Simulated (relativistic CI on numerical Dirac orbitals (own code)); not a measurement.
# Inner-shell lines of Pd XIII

Calculated at this level of theory: Dirac-Coulomb-Breit CI, KLI orbitals optimised for each configuration, QED by a radiative potential, unscaled Slater integrals (own radial code, finite nucleus).

CI space (outside the closed core 1s2 2s2 3s2 3p6 3d10): 2p⁶4s²4p⁴, 2p⁵4s²4p⁴4d, 2p⁵4s²4p⁴5s, 2p⁵4s²4p⁴5d, 2p⁶4s4p⁵, 2p⁵4s4p⁵4d, 2p⁵4s4p⁵5d. Levels of other configurations are missing.

The table holds the strongest lines. The upper levels have an inner-shell vacancy. Auger decay, open to those above the ionisation limit, is not computed, and radiative decays to configurations outside the model are missing too. Absolute energies can be off by a few tenths of a per cent, and with unscaled integrals term splittings come out 10 to 25 % too wide, so close lines can change order. LS names give the leading component, which can be well under half, for lower levels too. Brackets number the levels in order of energy.

```tsv
λ (Å)	Upper	Lower	A (s⁻¹)	gA (s⁻¹)
3.84799	2p⁵4s²4p⁴4d ³P°2 [26]	2p⁶4s²4p⁴ ³P2 [1]	1.08e+13	5.41e+13
3.84665	2p⁵4s²4p⁴4d ³D°3 [28]	2p⁶4s²4p⁴ ³P2 [1]	4.41e+12	3.09e+13
3.84555	2p⁵4s4p⁵4d ³D3 [134]	2p⁶4s4p⁵ ³P°2 [6]	9.83e+12	6.88e+13
3.84476	2p⁵4s4p⁵4d ³G3 [136]	2p⁶4s4p⁵ ³P°2 [6]	6.56e+12	4.59e+13
3.84422	2p⁵4s²4p⁴4d ³D°3 [40]	2p⁶4s²4p⁴ ³P2 [1]	1.43e+13	9.98e+13
3.84332	2p⁵4s²4p⁴4d ³D°2 [74]	2p⁶4s²4p⁴ ³P1 [3]	2.32e+13	1.16e+14
3.84319	2p⁵4s²4p⁴4d ¹F°3 [84]	2p⁶4s²4p⁴ ¹D2 [4]	2.44e+13	1.71e+14
3.84236	2p⁵4s4p⁵4d ³P2 [142]	2p⁶4s4p⁵ ³P°2 [6]	6.15e+12	3.08e+13
3.84233	2p⁵4s²4p⁴4d ³D°1 [70]	2p⁶4s²4p⁴ ³P0 [2]	1.51e+13	4.53e+13
3.84211	2p⁵4s²4p⁴4d ³P°1 [77]	2p⁶4s²4p⁴ ³P1 [3]	1.74e+13	5.21e+13
3.84189	2p⁵4s²4p⁴4d ¹P°1 [99]	2p⁶4s²4p⁴ ¹S0 [5]	2.84e+13	8.51e+13
3.84156	2p⁵4s²4p⁴4d ³P°2 [53]	2p⁶4s²4p⁴ ³P2 [1]	7.27e+12	3.63e+13
3.84101	2p⁵4s²4p⁴4d ³G°3 [56]	2p⁶4s²4p⁴ ³P2 [1]	5.89e+12	4.12e+13
3.84065	2p⁵4s²4p⁴4d ¹D°2 [88]	2p⁶4s²4p⁴ ¹D2 [4]	2.17e+13	1.09e+14
3.84061	2p⁵4s²4p⁴4d ¹F°3 [89]	2p⁶4s²4p⁴ ¹D2 [4]	4.96e+12	3.47e+13
3.83911	2p⁵4s4p⁵4d ³D3 [156]	2p⁶4s4p⁵ ³P°2 [6]	6.50e+12	4.55e+13
3.83847	2p⁵4s4p⁵4d ³D2 [158]	2p⁶4s4p⁵ ³P°2 [6]	1.59e+13	7.95e+13
3.83731	2p⁵4s4p⁵4d ³P1 [161]	2p⁶4s4p⁵ ³P°2 [6]	1.21e+13	3.63e+13
3.72313	2p⁵4s²4p⁴5d ³D°3 [243]	2p⁶4s²4p⁴ ³P2 [1]	8.08e+12	5.66e+13
3.72277	2p⁵4s²4p⁴5d ³P°2 [244]	2p⁶4s²4p⁴ ³P2 [1]	9.44e+12	4.72e+13
3.72258	2p⁵4s²4p⁴5d ³P°1 [245]	2p⁶4s²4p⁴ ³P2 [1]	1.20e+13	3.59e+13
3.72191	2p⁵4s²4p⁴5d ³D°2 [280]	2p⁶4s²4p⁴ ³P1 [3]	7.36e+12	3.68e+13
3.7205	2p⁵4s²4p⁴5d ¹P°1 [323]	2p⁶4s²4p⁴ ¹S0 [5]	1.22e+13	3.66e+13
3.72049	2p⁵4s²4p⁴5d ¹F°3 [311]	2p⁶4s²4p⁴ ¹D2 [4]	5.61e+12	3.92e+13
3.72007	2p⁵4s4p⁵5d ³D3 [354]	2p⁶4s4p⁵ ³P°2 [6]	5.14e+12	3.60e+13
3.67052	2p⁵4s4p⁵4d ⁵P1 [467]	2p⁶4s4p⁵ ³P°2 [6]	1.35e+13	4.04e+13
3.67014	2p⁵4s²4p⁴4d ³P°2 [371]	2p⁶4s²4p⁴ ³P2 [1]	1.32e+13	6.60e+13
3.66953	2p⁵4s²4p⁴4d ³P°1 [377]	2p⁶4s²4p⁴ ³P2 [1]	1.10e+13	3.30e+13
3.66809	2p⁵4s²4p⁴4d ³D°1 [453]	2p⁶4s²4p⁴ ¹S0 [5]	1.04e+13	3.12e+13
3.66775	2p⁵4s4p⁵4d ³F3 [474]	2p⁶4s4p⁵ ³P°2 [6]	8.24e+12	5.77e+13
3.66674	2p⁵4s²4p⁴4d ³G°3 [423]	2p⁶4s²4p⁴ ¹D2 [4]	1.81e+13	1.26e+14
3.66647	2p⁵4s²4p⁴4d ³D°3 [396]	2p⁶4s²4p⁴ ³P2 [1]	1.27e+13	8.87e+13
3.66629	2p⁵4s4p⁵4d ³D2 [476]	2p⁶4s4p⁵ ³P°2 [6]	9.52e+12	4.76e+13
3.66527	2p⁵4s²4p⁴4d ³F°2 [437]	2p⁶4s²4p⁴ ¹D2 [4]	7.48e+12	3.74e+13
3.66062	2p⁵4s4p⁵4d ³D3 [487]	2p⁶4s4p⁵ ³P°2 [6]	5.58e+12	3.90e+13
```

Time and hardware: the run behind this took 1.7 s (wall time) on one thread (processor not recorded).
